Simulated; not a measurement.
Basis sets compared for Cu(NCMe)(OtBu) (C₆H₁₂CuNO). Charge 0, multiplicity 1. Geometry PBE-D4/def2-SVP. The program on 4 threads of Arm Neoverse V1 on a shared host; times are rough, and most runs start from earlier orbitals.

```xyz
21

Cu   -0.5702   -1.0236   -0.2418
N    -0.5995   -2.1296   -1.6575
C    -0.6099   -2.8434   -2.5907
C    -0.6208   -3.7220   -3.7443
H    -1.6527   -3.8417   -4.1337
H    -0.2282   -4.7244   -3.4758
H     0.0122   -3.3032   -4.5532
O    -0.6223    0.0022    1.2199
C     0.1017    1.1938    1.3910
C    -0.2867    2.2207    0.3064
C    -0.2639    1.7451    2.7842
C     1.6182    0.9160    1.3220
H     0.2186    3.2011    0.4398
H    -0.0160    1.8244   -0.6964
H    -1.3836    2.3831    0.3220
H    -1.3568    1.9224    2.8385
H     0.2633    2.6940    3.0145
H    -0.0050    0.9965    3.5597
H     1.8802    0.5250    0.3149
H     1.8898    0.1413    2.0675
H     2.2317    1.8223    1.5130
```

The 6-31G sets use Cartesian d functions.

Binding counts from free atoms (Cu doublet, N quartet, C triplet, H doublet, O triplet) in the same basis, without a counterpoise term.

| level | functions | energy (Eh) | HOMO (eV) | LUMO (eV) | binding per atom (eV) | wall time |
| --- | --- | --- | --- | --- | --- | --- |
| HF/STO-3G | 70 | -1979.1969 | -2.45 | 4.79 | – | 2 s |
| HF/6-31G | 125 | -2002.0068 | -8.21 | 2.73 | 2.89 | 1.9 s |
| PBE-D4/def2-SVP | 203 | -2005.1855 | -4.01 | -1.61 | 4.33 | 3.8 s |
| PBE0-D4/def2-SVP | 203 | -2005.2153 | -5.23 | -0.78 | 4.22 | 7 s |

(1) Estimate the rows for PBE-D4/def2-TZVP (with forces), PBE0-D4/def2-TZVP.

## Answers

(1) 
```json
{"level": "PBE-D4/def2-TZVP (with forces)", "functions": "365", "energy (Eh)": "-2005.8440", "HOMO (eV)": "-4.31", "LUMO (eV)": "-1.80", "binding per atom (eV)": "4.26", "wall time": "10 s"}
{"level": "PBE0-D4/def2-TZVP", "functions": "365", "energy (Eh)": "-2005.8580", "HOMO (eV)": "-5.50", "LUMO (eV)": "-0.93", "binding per atom (eV)": "4.16", "wall time": "19 s"}
```
